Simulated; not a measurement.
BGaH6Si, SMILES `[BH2][GaH][SiH3]`. Charge 0, multiplicity 1.

Z-matrix (Å, degrees):
```
Si
Ga 1 2.424
H 1 1.491 2 110.1
H 1 1.489 2 113.8 3 -120.8
H 1 1.491 2 110.2 3 118.3
B 2 2.058 1 122.2 3 120.3
H 2 1.576 1 114.5 3 -59.6
H 6 1.199 2 122.0 1 88.6
H 6 1.199 2 121.9 1 -88.5
```

(1) What are the harmonic wavenumbers in cm⁻¹ at PBE0-D4/def2-TZVP (finite differences of forces, unscaled)? (An estimate is asked.)

(2) Is this a minimum?

(3) Give the ideal-gas thermochemistry at 298.15 K and 1 bar (rigid rotor, harmonic oscillator; point group Cs, symmetry number 1).

(4) And at 400, 500, 600, 800 and 1000 K?

## Answers

(1) Computed: 32, 84, 236, 318, 365, 403, 403, 529, 577, 588, 841, 881, 932, 944, 1141, 1929, 2194, 2204, 2212, 2567, 2648.

(2) Yes, all 21 modes are real.

(3) Zero-point energy 131.8 kJ/mol; H(298) − E = 152.9 kJ/mol; entropy 350.6 J/(mol·K), of which translation 168.0, rotation 108.0, vibration 74.6; G(298) − E = 48.4 kJ/mol. Modes under 100 cm⁻¹ are hindered rotations or soft bends, so the harmonic entropy is rough.

(4) 
| T (K) | H − E (kJ/mol) | S (J/mol/K) | G − E (kJ/mol) |
| --- | --- | --- | --- |
| 400 | 164.6 | 384.2 | 10.9 |
| 500 | 177.5 | 412.9 | -29.0 |
| 600 | 191.5 | 438.4 | -71.5 |
| 800 | 222.1 | 482.3 | -163.7 |
| 1000 | 255.3 | 519.3 | -264.0 |

Wall times of runs on this molecule (9 atoms): PBE0-D4/def2-TZVP relaxation, 22 s; PBE0-D4/def2-TZVP vibrational analysis, 2.3 min. They ran on 2 threads of Arm Neoverse V1. The hosts were shared with other jobs. The program was a development build.
